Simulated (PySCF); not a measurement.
PySCF input file for CH5F3Si2, SMILES C[Si@H](F)[SiH](F)F, ωB97X/def2-TZVP. The structure is a stationary point at PBE-D3(BJ)/def2-SVP. The structure was generated by enumeration; whether it is a known compound was not checked. One conformer was computed; it need not be the lowest.

```python
import numpy as np
from pyscf import gto, scf, dft, lo
from pyscf.data import radii
from pyscf.prop.polarizability import rks as pol

mol = gto.M(
    atom='''
    C    -2.20050755    0.88325130   -0.68393113
    Si   -0.97059231   -0.50080233   -0.39120988
    F    -1.57084138   -1.55652763    0.72511293
    Si    1.04318525    0.36839660    0.46066789
    F     1.47765473    1.57412248   -0.56275053
    F     2.22971310   -0.75585661    0.41482807
    H    -3.14624866    0.49221745   -1.11048480
    H    -2.43662528    1.42058884    0.25640644
    H    -1.77015726    1.61354505   -1.40062236
    H    -0.70233533   -1.26653621   -1.65746675
    H     1.01337251    0.93871285    1.84862760
    ''',
    basis='def2-TZVP',
    charge=0,
    spin=0,
    max_memory=1600,
    verbose=4,
)
mf = dft.RKS(mol, xc='wb97x').density_fit(auxbasis='def2-universal-jkfit')
mf.grids.level = 3
mf.conv_tol = 1e-10
mf.max_cycle = 100
mf.kernel()
mf.analyze()

# [left out here: the lines that compute and print the populations, bond orders, multipoles (about the centre of nuclear charge) and polarizability]
```

Log of the run:

```
PySCF version 2.14.0

[INPUT] verbose = 4
[INPUT] num. atoms = 11
[INPUT] num. electrons = 66
[INPUT] charge = 0
[INPUT] spin (= nelec alpha-beta = 2S) = 0
[INPUT] symmetry False subgroup None
[INPUT] Mole.unit = angstrom
[INPUT] Symbol           X                Y                Z      unit          X                Y                Z       unit  Magmom
[INPUT]  1 C     -2.200507550000   0.883251300000  -0.683931130000 AA   -4.158356604538   1.669103056166  -1.292442523764 Bohr   0.0
[INPUT]  2 Si    -0.970592310000  -0.500802330000  -0.391209880000 AA   -1.834153644509  -0.946379246244  -0.739279530424 Bohr   0.0
[INPUT]  3 F     -1.570841380000  -1.556527630000   0.725112930000 AA   -2.968459993334  -2.941410926018   1.370264847081 Bohr   0.0
[INPUT]  4 Si     1.043185250000   0.368396600000   0.460667890000 AA    1.971334419686   0.696168679221   0.870536146481 Bohr   0.0
[INPUT]  5 F      1.477654730000   1.574122480000  -0.562750530000 AA    2.792362746368   2.974660373721  -1.063444378154 Bohr   0.0
[INPUT]  6 F      2.229713100000  -0.755856610000   0.414828070000 AA    4.213547095355  -1.428361982342   0.783911441082 Bohr   0.0
[INPUT]  7 H     -3.146248660000   0.492217450000  -1.110484800000 AA   -5.945548287180   0.930156174232  -2.098512137492 Bohr   0.0
[INPUT]  8 H     -2.436625280000   1.420588840000   0.256406440000 AA   -4.604554447392   2.684523843214   0.484537948175 Bohr   0.0
[INPUT]  9 H     -1.770157260000   1.613545050000  -1.400622360000 AA   -3.345112418811   3.049158234148  -2.646792664342 Bohr   0.0
[INPUT] 10 H     -0.702335330000  -1.266536210000  -1.657466750000 AA   -1.327221421306  -2.393406563745  -3.132158218073 Bohr   0.0
[INPUT] 11 H      1.013372510000   0.938712850000   1.848627600000 AA    1.914996506063   1.773910196110   3.493399870312 Bohr   0.0

nuclear repulsion = 385.368837572109
number of shells = 90
number of NR pGTOs = 350
number of NR cGTOs = 228
basis = def2-TZVP
ecp = {}


[settings echo left out]
init E= -919.939599192218
  HOMO = -0.299822761971065  LUMO = -0.0317108015525547  gap/eV = 7.29570
cycle= 1 E= -919.75813161503  delta_E= 0.181  |g|= 0.964  |ddm|= 2.49
  HOMO = -0.381192361268175  LUMO = 0.00807034897768469  gap/eV = 10.59238
cycle= 2 E= -919.727029966767  delta_E= 0.0311  |g|= 1.19  |ddm|= 0.927
  HOMO = -0.403190029370132  LUMO = 0.0322750464134879  gap/eV = 11.84961
cycle= 3 E= -919.920897089644  delta_E= -0.194  |g|= 0.0492  |ddm|= 0.467
  HOMO = -0.393923011538072  LUMO = 0.0430236942091149  gap/eV = 11.88993
cycle= 4 E= -919.921578872612  delta_E= -0.000682  |g|= 0.0227  |ddm|= 0.065
  HOMO = -0.395467575755194  LUMO = 0.0423604843015903  gap/eV = 11.91391
cycle= 5 E= -919.921696514727  delta_E= -0.000118  |g|= 0.00793  |ddm|= 0.0222
  HOMO = -0.396168037474062  LUMO = 0.0419633472665499  gap/eV = 11.92216
cycle= 6 E= -919.921708059241  delta_E= -1.15e-05  |g|= 0.00266  |ddm|= 0.00531
  HOMO = -0.396248784815327  LUMO = 0.0419345075226219  gap/eV = 11.92357
cycle= 7 E= -919.921709269164  delta_E= -1.21e-06  |g|= 0.000768  |ddm|= 0.00187
  HOMO = -0.396239362018558  LUMO = 0.0419504668182975  gap/eV = 11.92375
cycle= 8 E= -919.921709423075  delta_E= -1.54e-07  |g|= 0.000193  |ddm|= 0.000745
  HOMO = -0.396259985639142  LUMO = 0.0419408153985889  gap/eV = 11.92405
cycle= 9 E= -919.92170943949  delta_E= -1.64e-08  |g|= 5.05e-05  |ddm|= 0.000267
  HOMO = -0.396260287598592  LUMO = 0.041940792745331  gap/eV = 11.92406
cycle= 10 E= -919.921709440889  delta_E= -1.4e-09  |g|= 2.64e-05  |ddm|= 8.26e-05
  HOMO = -0.39626001815706  LUMO = 0.0419408480994948  gap/eV = 11.92405
cycle= 11 E= -919.921709441075  delta_E= -1.86e-10  |g|= 1.56e-05  |ddm|= 2.54e-05
  HOMO = -0.396260398378879  LUMO = 0.0419404769079319  gap/eV = 11.92405
cycle= 12 E= -919.921709441143  delta_E= -6.82e-11  |g|= 2.25e-06  |ddm|= 1.63e-05
  HOMO = -0.396260306330501  LUMO = 0.0419405059096343  gap/eV = 11.92405
Extra cycle  E= -919.921709441147  delta_E= -3.41e-12  |g|= 1.64e-06  |ddm|= 3.89e-06
converged SCF energy = -919.921709441147
**** SCF Summaries ****
Total Energy =                        -919.921709441146845
Nuclear Repulsion Energy =             385.368837572108873
One-electron Energy =                -2043.432405552428918
Two-electron Energy =                  738.141858539173199
Two-electron Coulomb Energy =          818.745606866699632
DFT Exchange-Correlation Energy =      -80.603748327526390
HOMO-LUMO gap [eV] =                    11.924051456143859
**** MO energy ****
MO #1   energy= -66.1959236382205  occ= 2
MO #2   energy= -66.1635269484356  occ= 2
MO #3   energy= -24.7405161719586  occ= 2
MO #4   energy= -24.7392950771186  occ= 2
MO #5   energy= -24.730447124274   occ= 2
MO #6   energy= -10.2698586557909  occ= 2
MO #7   energy= -5.44841877315108  occ= 2
MO #8   energy= -5.42050015174268  occ= 2
MO #9   energy= -3.80635571517472  occ= 2
MO #10  energy= -3.80459056461874  occ= 2
MO #11  energy= -3.80164439608263  occ= 2
[...]
pop of  1 Si 3dxy         0.01305
pop of  1 Si 3dyz         0.00926
pop of  1 Si 3dz^2        0.01379
pop of  1 Si 3dxz         0.01030
pop of  1 Si 3dx2-y2      0.00883
pop of  1 Si 4dxy         0.00248
pop of  1 Si 4dyz         0.00391
pop of  1 Si 4dz^2        0.00165
pop of  1 Si 4dxz         0.00154
pop of  1 Si 4dx2-y2      0.00187
pop of  1 Si 4f-3         0.00070
pop of  1 Si 4f-2         0.00121
pop of  1 Si 4f-1         0.00093
pop of  1 Si 4f+0         0.00075
pop of  1 Si 4f+1         0.00033
pop of  1 Si 4f+2         0.00073
pop of  1 Si 4f+3         0.00075
pop of  2 F 1s            1.99997
pop of  2 F 2s            1.84747
pop of  2 F 3s            0.00159
pop of  2 F 4s            0.00043
pop of  2 F 5s            0.00004
pop of  2 F 2px           1.91320
pop of  2 F 2py           1.87102
pop of  2 F 2pz           1.86307
pop of  2 F 3px           0.00302
pop of  2 F 3py           0.00214
pop of  2 F 3pz           0.00221
pop of  2 F 4px           0.00031
pop of  2 F 4py           0.00057
pop of  2 F 4pz           0.00065
pop of  2 F 3dxy          0.00127
pop of  2 F 3dyz          0.00258
pop of  2 F 3dz^2         0.00136
pop of  2 F 3dxz          0.00135
pop of  2 F 3dx2-y2       0.00106
pop of  2 F 4dxy          0.00022
pop of  2 F 4dyz          0.00046
pop of  2 F 4dz^2         0.00022
pop of  2 F 4dxz          0.00024
pop of  2 F 4dx2-y2       0.00018
pop of  2 F 4f-3          0.00002
pop of  2 F 4f-2          0.00007
pop of  2 F 4f-1          0.00006
pop of  2 F 4f+0          0.00003
pop of  2 F 4f+1          0.00002
pop of  2 F 4f+2          0.00004
pop of  2 F 4f+3          0.00002
pop of  3 Si 1s           1.99999
pop of  3 Si 2s           1.99970
pop of  3 Si 3s           0.99600
pop of  3 Si 4s           0.00722
pop of  3 Si 5s           0.00046
pop of  3 Si 2px          1.99988
pop of  3 Si 2py          1.99987
pop of  3 Si 2pz          1.99988
pop of  3 Si 3px          0.61512
pop of  3 Si 3py          0.45820
pop of  3 Si 3pz          0.69485
pop of  3 Si 4px          0.01480
pop of  3 Si 4py          0.01330
pop of  3 Si 4pz          0.01347
pop of  3 Si 5px          0.00125
pop of  3 Si 5py          0.00205
pop of  3 Si 5pz          0.00093
pop of  3 Si 6px          0.00007
pop of  3 Si 6py          0.00013
pop of  3 Si 6pz          0.00008
pop of  3 Si 3dxy         0.01328
pop of  3 Si 3dyz         0.01237
pop of  3 Si 3dz^2        0.01565
pop of  3 Si 3dxz         0.01230
pop of  3 Si 3dx2-y2      0.01707
pop of  3 Si 4dxy         0.00412
pop of  3 Si 4dyz         0.00350
pop of  3 Si 4dz^2        0.00320
pop of  3 Si 4dxz         0.00139
pop of  3 Si 4dx2-y2      0.00261
pop of  3 Si 4f-3         0.00119
pop of  3 Si 4f-2         0.00120
pop of  3 Si 4f-1         0.00093
pop of  3 Si 4f+0         0.00123
pop of  3 Si 4f+1         0.00022
pop of  3 Si 4f+2         0.00039
pop of  3 Si 4f+3         0.00111
pop of  4 F 1s            1.99997
pop of  4 F 2s            1.84731
pop of  4 F 3s            0.00204
pop of  4 F 4s            0.00043
pop of  4 F 5s            0.00005
pop of  4 F 2px           1.91550
pop of  4 F 2py           1.84833
pop of  4 F 2pz           1.87599
pop of  4 F 3px           0.00262
pop of  4 F 3py           0.00125
pop of  4 F 3pz           0.00219
pop of  4 F 4px           0.00026
pop of  4 F 4py           0.00087
pop of  4 F 4pz           0.00068
pop of  4 F 3dxy          0.00137
pop of  4 F 3dyz          0.00304
pop of  4 F 3dz^2         0.00126
pop of  4 F 3dxz          0.00105
pop of  4 F 3dx2-y2       0.00153
pop of  4 F 4dxy          0.00025
pop of  4 F 4dyz          0.00056
pop of  4 F 4dz^2         0.00020
pop of  4 F 4dxz          0.00019
pop of  4 F 4dx2-y2       0.00027
pop of  4 F 4f-3          0.00003
pop of  4 F 4f-2          0.00006
pop of  4 F 4f-1          0.00006
pop of  4 F 4f+0          0.00003
pop of  4 F 4f+1          0.00001
pop of  4 F 4f+2          0.00007
pop of  4 F 4f+3          0.00003
pop of  5 F 1s            1.99997
pop of  5 F 2s            1.84526
pop of  5 F 3s            0.00178
pop of  5 F 4s            0.00045
pop of  5 F 5s            0.00005
pop of  5 F 2px           1.85006
pop of  5 F 2py           1.85631
pop of  5 F 2pz           1.92845
pop of  5 F 3px           0.00179
pop of  5 F 3py           0.00156
pop of  5 F 3pz           0.00264
pop of  5 F 4px           0.00074
pop of  5 F 4py           0.00083
pop of  5 F 4pz           0.00021
pop of  5 F 3dxy          0.00350
pop of  5 F 3dyz          0.00085
pop of  5 F 3dz^2         0.00119
pop of  5 F 3dxz          0.00103
pop of  5 F 3dx2-y2       0.00189
pop of  5 F 4dxy          0.00065
pop of  5 F 4dyz          0.00014
pop of  5 F 4dz^2         0.00023
pop of  5 F 4dxz          0.00017
pop of  5 F 4dx2-y2       0.00031
pop of  5 F 4f-3          0.00009
pop of  5 F 4f-2          0.00004
pop of  5 F 4f-1          0.00003
pop of  5 F 4f+0          0.00002
pop of  5 F 4f+1          0.00003
pop of  5 F 4f+2          0.00000
pop of  5 F 4f+3          0.00008
pop of  6 H 1s            0.85708
pop of  6 H 2s            0.00405
pop of  6 H 3s            0.00211
pop of  6 H 2px           0.00058
pop of  6 H 2py           0.00010
pop of  6 H 2pz           0.00011
pop of  7 H 1s            0.86173
pop of  7 H 2s            0.00382
pop of  7 H 3s            0.00208
pop of  7 H 2px           0.00010
pop of  7 H 2py           0.00024
pop of  7 H 2pz           0.00048
pop of  8 H 1s            0.85505
pop of  8 H 2s            0.00360
pop of  8 H 3s            0.00207
pop of  8 H 2px           0.00012
pop of  8 H 2py           0.00044
pop of  8 H 2pz           0.00033
pop of  9 H 1s            1.09571
pop of  9 H 2s            0.00338
pop of  9 H 3s            0.00080
pop of  9 H 2px           0.00017
pop of  9 H 2py           0.00153
pop of  9 H 2pz           0.00306
pop of  10 H 1s           1.10314
pop of  10 H 2s           0.00394
pop of  10 H 3s           0.00102
pop of  10 H 2px          0.00018
pop of  10 H 2py          0.00100
pop of  10 H 2pz          0.00454
 [note: PySCF takes these on meta-Lowdin orbitals]
 ** Mulliken atomic charges  **
charge of    0C =     -0.59789
charge of    1Si =      0.84215
charge of    2F =     -0.51486
charge of    3Si =      1.09099
charge of    4F =     -0.50747
charge of    5F =     -0.50034
charge of    6H =      0.13597
charge of    7H =      0.13154
charge of    8H =      0.13839
charge of    9H =     -0.10466
charge of   10H =     -0.11383
Dipole moment(X, Y, Z, Debye): -1.88951,  1.25030, -0.33748
Mulliken charges [-0.5069  0.4667 -0.3425  0.6555 -0.328  -0.3187  0.1482  0.1443  0.1508
 -0.0317 -0.0376] spin [0. 0. 0. 0. 0. 0. 0. 0. 0. 0. 0.]
lowdin charges [-0.4575  0.1314 -0.0383  0.0708 -0.0269 -0.0202  0.1361  0.1347  0.1407
 -0.0274 -0.0434] spin [0. 0. 0. 0. 0. 0. 0. 0. 0. 0. 0.]
meta_lowdin charges [-0.5979  0.8421 -0.5149  1.091  -0.5075 -0.5003  0.136   0.1315  0.1384
 -0.1047 -0.1138] spin [0. 0. 0. 0. 0. 0. 0. 0. 0. 0. 0.]
IAO charges [-0.7363  0.9599 -0.5483  1.2095 -0.5439 -0.5361  0.1636  0.1594  0.1659
 -0.1387 -0.1551] spin [0. 0. 0. 0. 0. 0. 0. 0. 0. 0. 0.]
bond order C1-Si2: Mayer 0.985, Wiberg (Lowdin) 1.242
bond order Si2-F3: Mayer 1.043, Wiberg (Lowdin) 1.638
bond order Si2-Si4: Mayer 0.912, Wiberg (Lowdin) 1.006
bond order Si4-F5: Mayer 1.066, Wiberg (Lowdin) 1.673
bond order Si4-F6: Mayer 1.084, Wiberg (Lowdin) 1.691
bond order C1-H7: Mayer 0.948, Wiberg (Lowdin) 0.898
bond order C1-H8: Mayer 0.946, Wiberg (Lowdin) 0.901
bond order C1-H9: Mayer 0.939, Wiberg (Lowdin) 0.893
bond order Si2-H10: Mayer 0.941, Wiberg (Lowdin) 0.910
bond order Si4-H11: Mayer 0.932, Wiberg (Lowdin) 0.937
dipole / D [-1.8895  1.2503 -0.3375] traceless quadrupole (Buckingham) / D A [[-1.4196 -3.9408  4.4332]
 [-3.9408 -2.757   4.0603]
 [ 4.4332  4.0603  4.1767]]
ESP charges [-0.6632  0.5466 -0.2947  0.4949 -0.2538 -0.2542  0.2081  0.1802  0.1679
 -0.0844 -0.0475]
Isotropic polarizability 60.80635736
Polarizability anisotropy 7.2640430956
 [note: both in bohr^3. PySCF forms this anisotropy from the diagonal elements alone; the off-diagonal ones (xy -0.99, xz 5.64, yz 2.43) are not small in this frame, so the true, rotation-invariant anisotropy is considerably larger]
```

The calculation finished and met its thresholds.

Cost: about 2.4 core-minutes (a rough figure).
